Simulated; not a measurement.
Reactions of AlH9Si3, SMILES `[AlH2][SiH]([SiH3])[SiH3]`.

Computed with an electronic-structure code on PBE0-D4/def2-TZVP structures; ΔE is electronic, products minus reactants. CBS: MP2 limit from def2 TZ/QZ plus the TZ coupled-cluster correction, frozen cores. This one scheme is used for every species. For Br outer-core shells are correlated without core-valence functions, which leaves a few kJ/mol of doubt a bond. Scalar relativity is left out up to krypton. One conformer a species, not always the lowest. Close contacts that the SMILES don't draw, and that count in the energies: Cl···Al 2.46 Å in `[AlH2][C]1(Cl)C[SiH2]1`; Cl···Al 2.53 Å in `[AlH2][SiH2][SiH2]Cl`; Al···F 2.01 Å in `CB(F)[NH][AlH2]`.

(1) Order these by ΔE at CCSD(T)/CBS, lowest first. (Estimate.)
A. `[AlH2][SiH]([SiH3])[SiH3]` + `CC1(Cl)C[SiH2]1` → `[AlH2][C]1(Cl)C[SiH2]1` + `C[SiH]([SiH3])[SiH3]`
B. `[AlH2][SiH]([SiH3])[SiH3]` + `[CH3][Al]([NH2])[NH2]` → `N[SiH]([SiH3])[SiH3]` + `[CH3][Al]([NH2])[AlH2]`
C. `[AlH2][SiH]([SiH3])[SiH3]` + `BCO[SiH3]` → `[AlH2][SiH]([SiH3])O[SiH3]` + `BC[SiH3]`
D. `[AlH2][SiH]([SiH3])[SiH3]` + `O[SiH](O)Br` → `O[SiH](Br)[O][AlH2]` + `[SiH3][SiH2][SiH3]`
E. `[AlH2][SiH]([SiH3])[SiH3]` + `N[Si](F)(F)Cl` → `N[Si](F)(F)[SiH3]` + `[AlH2][SiH]([SiH3])Cl`
F. `[AlH2][SiH]([SiH3])[SiH3]` + `F[Si](F)(Cl)Br` → `F[Si](F)([SiH3])Br` + `[AlH2][SiH]([SiH3])Cl`
G. `[AlH2][SiH]([SiH3])[SiH3]` + `CB(N)F` → `CB(F)[NH][AlH2]` + `[SiH3][SiH2][SiH3]`
H. `[AlH2][SiH]([SiH3])[SiH3]` + `C=C[SiH2][SiH2]Cl` → `C=C[SiH]([SiH3])[SiH3]` + `[AlH2][SiH2][SiH2]Cl`

Largest T1 diagnostic: 0.014, for `[AlH2][SiH]([SiH3])[SiH3]`.

Results:

(1) C (-43.0 kcal/mol), D (-34.7 kcal/mol), G (-17.5 kcal/mol), A (-5.3 kcal/mol), H (-2.8 kcal/mol), F (+6.9 kcal/mol), E (+10.6 kcal/mol), B (+18.9 kcal/mol).

Wall-clock times of runs on species here (5 to 15 atoms): PBE0-D4/def2-TZVP relaxation (23 runs), 7.5 s to 3.1 min each on 2 to 4 threads, plus one NVIDIA H100 GPU for one of the runs; PBE0-D4/def2-TZVP vibrational analysis (17 runs), 50 s to 4.3 min each on 2 to 4 threads. They ran on various AMD EPYC, Arm Neoverse and Intel Xeon processors (where recorded). Some hosts and some GPUs were shared, and the program was a development build.
